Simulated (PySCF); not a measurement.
C4H9NO2.
InChI=1S/C4H9NO2/c1-4(2,3)5(6)7/h1-3H3

Structure optimised with GFN2-xTB, isolated species.

Take the most abundant isotopes and a rigid rotor. 

Problem. What are A, B and C (MHz)?

Solution. Ia = 147.94, Ib = 195.52, Ic = 232.53 u·Å²; 505379 MHz·u·Å²/I gives A = 3416, B = 2585, C = 2173 MHz.

Problem. What kind of rotor is it?

Solution. An asymmetric top: κ = (2 × 2585 − 3416 − 2173)/(3416 − 2173) = -0.34.

Problem. What does the inertial defect say?

Solution. Not planar: Δ = Ic − Ia − Ib = -110.93 u·Å². For a rigid frame Δ = −2 Σ m c², so Σ m c² = 55.47 u·Å² lies off the ab plane: 17.45 from hydrogen and 38.01 from heavier atoms. The atom farthest from that plane is 2.15 Å away.

Problem. List the rotational levels J(Ka,Kc) to J = 4 (K).

Solution. Above 0(0,0), as E/k:
J = 1: 1(0,1) 0.228, 1(1,1) 0.268, 1(1,0) 0.288
J = 2: 2(0,2) 0.679, 2(1,2) 0.705, 2(1,1) 0.764, 2(2,1) 0.884, 2(2,0) 0.890
J = 3: 3(0,3) 1.344, 3(1,3) 1.358, 3(1,2) 1.475, 3(2,2) 1.569, 3(2,1) 1.595, 3(3,1) 1.821, 3(3,0) 1.822
J = 4: 4(0,4) 2.217, 4(1,4) 2.223, 4(1,3) 2.413, 4(2,3) 2.478, 4(2,2) 2.545, 4(3,2) 2.744, 4(3,1) 2.751, 4(4,1) 3.084, 4(4,0) 3.085
Those of J = 1 are B + C, A + C and A + B.

Problem. Estimate the classical rotational partition function at 10 K, 50 K and 298.15 K.

Solution. Point group Cs, symmetry number σ = 1; q = (√π/σ)·√((kT/h)³/(ABC)), k/h = 20836.6 MHz/K: 1220 at 10 K, 13600 at 50 K, 198000 at 298.15 K.

Whether it is a minimum is left open (no frequencies). These are rigid-rotor constants of the computed structure; measured ground-state constants (B0) also hold zero-point vibration.

The values belong to the conformer `[CH3:1][C:2]([CH3:3])([CH3:4])[N+:5](=[O:6])[O-:7]`: C1–C2–N5–O6 120°.

Time and hardware: the B3LYP/pcJ-1 indirect spin-spin coupling run behind this (16 atoms in its input) took 79 s on one thread (processor not recorded).
